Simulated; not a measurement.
Values are calculated unless marked as measured or tabulated.
Neutral bohrium, 107 electrons, occupied as [Rn] 5f14 6d5 7s2.

Code: a radial shooting solver on a logarithmic mesh with Libxc functionals. Model: non-relativistic Kohn-Sham, PBE, spin-polarised, spherical densities, point nucleus; open shells are filled with parallel spins first (spin-orbit coupling, left out, can overturn this in heavy ions); relativity is left out, which matters for an element this heavy.

Energy parts (eV):
part                       energy
total                  -999730.34
kinetic                 999558.63
electron-nucleus      -2371336.06
Hartree                 387236.93
exchange-correlation    -15189.84

Orbitals (lengths in bohr, moments of r in powers of bohr; r(90%) holds 90 % of the orbital's charge):
orbital  occ.  eigenvalue (eV)   <1/r>  r(90%)      <r^2>
1s up       1        -137469.9   106.4  0.0251  0.0002662
1s down     1        -137469.9   106.4  0.0251  0.0002662
2s up       1        -24585.63   25.40  0.0899   0.004041
2s down     1        -24585.48   25.40  0.0899   0.004041
2p up       3        -23907.07   25.46  0.0796   0.002955
2p down     3        -23906.94   25.46  0.0796   0.002955
3s up       1        -6513.159   10.14   0.210    0.02380
3s down     1        -6513.105   10.14   0.210    0.02380
3p up       3        -6169.799   10.11   0.203    0.02155
3p down     3        -6169.750   10.11   0.203    0.02155
3d up       5        -5527.977   10.08   0.181    0.01607
3d down     5        -5527.888   10.08   0.181    0.01607
4s up       1        -1780.991   4.733   0.426     0.1014
4s down     1        -1780.907   4.733   0.426     0.1014
4p up       3        -1613.954   4.666   0.427     0.1003
4p down     3        -1613.861   4.666   0.427     0.1003
4d up       5        -1300.265   4.538   0.424    0.09596
4d down     5        -1300.149   4.538   0.424    0.09596
4f up       7        -859.1247   4.350   0.408    0.08307
4f down     7        -859.0151   4.350   0.408    0.08306
5s up       1        -411.0274   2.302   0.836     0.3956
5s down     1        -410.8195   2.301   0.836     0.3956
5p up       3        -339.9029   2.217   0.866     0.4199
5p down     3        -339.6990   2.216   0.866     0.4198
5d up       5        -211.6903   2.031   0.943     0.4844
5d down     5        -211.4693   2.032   0.942     0.4838
5f up       7         -52.2648   1.644    1.20     0.7316
5f down     7         -51.7996   1.651    1.19     0.7213
6s up       1         -60.8605  0.9908    1.85      1.901
6s down     1         -58.7071   1.002    1.83      1.870
6p up       3         -39.5472  0.8913    2.07      2.329
6p down     3         -37.0437  0.9019    2.05      2.295
6d up       5          -8.3851  0.6352    3.08      4.745
6d down     0          -5.6280  0.6197    3.30      5.298
7s up       1          -4.8999  0.3435    5.34      14.93
7s down     1          -3.7962  0.3126    5.89      17.86

The highest occupied level is 7s down at -3.796 eV. The configuration is held as typed, so some empty levels lie below it. Virial ratio -V/T = 2.00017. Summed over all electrons, <r^2> = 95.77 bohr^2, which gives a Langevin (diamagnetic) susceptibility term of -75.9 x 10^-6 cm^3/mol. The electron density at the nucleus is 8.887e+05 e/bohr^3.

The calculation behind this took 0.53 s of wall time on one thread (processor not recorded).
